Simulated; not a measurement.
All-electron atom: Mn in [Ne] 3s2 3p5 3d5 4s2 5s1 (not the ground configuration). Calculated with a radial shooting solver on a logarithmic mesh with Libxc functionals: scalar-relativistic Kohn-Sham, BP86, spin-polarised, spherical densities, finite nucleus; open shells are filled with parallel spins first; Fermi nuclear charge, rms radius 3.7057 fm.

Unscreened Slater integrals over Kohn-Sham orbitals (hartree). They are taken over the spin-up orbitals. Empty in this configuration: 4p.

| integral | value |
|---|---|
| F0(5s,5s) | 0.11791 |
| F0(5s,4s) | 0.14830 |
| G0(5s,4s) | 0.0068169 |
| F0(5s,3d) | 0.15610 |
| G2(5s,3d) | 0.0040297 |
| F0(5s,3p) | 0.15692 |
| G1(5s,3p) | 0.0027113 |
| F0(5s,4p) | 0.14464 |
| G1(5s,4p) | 0.015473 |
| F0(4s,4s) | 0.34622 |
| F0(4s,3d) | 0.43643 |
| G2(4s,3d) | 0.051515 |
| F0(4s,3p) | 0.44496 |
| G1(4s,3p) | 0.029120 |
| F0(4s,4p) | 0.30172 |
| G1(4s,4p) | 0.19238 |
| F0(3d,3d) | 0.87500 |
| F2(3d,3d) | 0.40801 |
| F4(3d,3d) | 0.25450 |
| F0(3d,3p) | 0.93875 |
| F2(3d,3p) | 0.44639 |
| G1(3d,3p) | 0.55289 |
| G3(3d,3p) | 0.33611 |
| F0(3d,4p) | 0.35442 |
| F2(3d,4p) | 0.076600 |
| G1(3d,4p) | 0.030710 |
| G3(3d,4p) | 0.026083 |
| F0(3p,3p) | 1.0193 |
| F2(3p,3p) | 0.51127 |
| F0(3p,4p) | 0.35943 |
| F2(3p,4p) | 0.063408 |
| G0(3p,4p) | 0.015376 |
| G2(3p,4p) | 0.017718 |
| F0(4p,4p) | 0.27116 |
| F2(4p,4p) | 0.13965 |

Derived for the open shells (J is the average intra-shell exchange parameter used in DFT+U). 3p: J = F2/5 = 0.1023 hartree. 3d: Racah B = F2/49 - 5 F4/441 = 0.005441 hartree, C = 35 F4/441 = 0.02020 hartree, C/B = 3.71, F4/F2 = 0.624, J = (F2 + F4)/14 = 0.04732 hartree.

Timing: the calculation behind this took 0.18 s of wall time on one thread (processor not recorded).
